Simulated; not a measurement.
Reactions of `[SiH3][SiH2]Cl`.

Program: an electronic-structure code. Geometries: PBE0-D4/def2-TZVP. ΔE: electronic, gas phase. CCSD(T)/CBS is the MP2 limit (def2-TZVPP, def2-QZVPP) plus CCSD(T) − MP2 in def2-TZVPP, frozen cores. This one scheme is used for every species. DFT in def2-TZVPP. B3LYP here is the variant with VWN-RPA as its local correlation; programs differ in this. Open shells (•) are unrestricted, without spin–orbit coupling. For Ge outer-core shells are correlated without core-valence functions, which leaves a few kJ/mol of doubt a bond. Scalar relativity is left out up to krypton. Each species was taken in one conformer, which may not be the lowest.

| reaction | B3LYP-D4 (kJ/mol) | PBE0-D4 (kJ/mol) |
| --- | --- | --- |
| `[SiH3][SiH2]Cl` + `B[SiH]([SiH3])O[SiH3]` → `B[SiH]([SiH3])Cl` + `[SiH3]O[SiH2][SiH3]` | -3 | -3 |
| `[SiH3][SiH2]Cl` + `[CH3]`• → `[SiH2][SiH2]Cl`• + CH₄ | -80 | -86 |
| `[SiH3][SiH2]Cl` + `BNC=C` → `BN(C=C)[SiH2][SiH3]` + HCl | 65 | 68 |
| `[SiH3][SiH2]Cl` + `BC=C` → `C=C[SiH2][SiH2]Cl` + BH₃ | 33 | 34 |
| `[SiH3][SiH2]Cl` + `[SiH3]`• → `[SiH2][SiH2]Cl`• + SiH₄ | -14 | -13 |
| `[SiH3][SiH2]Cl` + `F[Si](F)(S)Cl` → `F[Si](F)(Cl)S[SiH2]Cl` + SiH₄ | -68 | -61 |
| `[SiH3][SiH2]Cl` + `[OH]`• → `[SiH2][SiH2]Cl`• + H₂O | -125 | -134 |
| `[SiH3][SiH2]Cl` + `O[SiH2]F` → `F[SiH2]O[SiH2][SiH3]` + HCl | -8 | 2 |
| `[SiH3][SiH2]Cl` + `[CH3][AlH][S][GeH3]` → `Cl[SiH2][S][GeH3]` + `[CH3][AlH][SiH3]` | 62 | 59 |
| `[SiH3][SiH2]Cl` + `[SH][GeH3]` → `[SiH3][SiH2][S][GeH3]` + HCl | 28 | 24 |

Give the CCSD(T)/CBS values in the same order. (Estimate.)

The program gave: -4, -78, 61, 30, -13, -67, -136, -5, 61, 25 kJ/mol.

Largest T1 diagnostic: 0.015, for `[SiH3]`•.

Wall-clock times of runs on species here (2 to 16 atoms): PBE0-D4/def2-TZVPP single point (26 runs), 0.2 to 12 s each on 2 to 4 threads, plus one NVIDIA H100 GPU for 2 of the runs; PBE0-D4/def2-TZVP vibrational analysis (22 runs), 0.8 s to 3.5 min each on 2 to 4 threads, plus one NVIDIA H100 GPU for one of the runs. They ran on various AMD EPYC, Arm Neoverse and Intel Xeon processors (where recorded). Some hosts and some GPUs were shared, so the times are rough. The program was a development build.
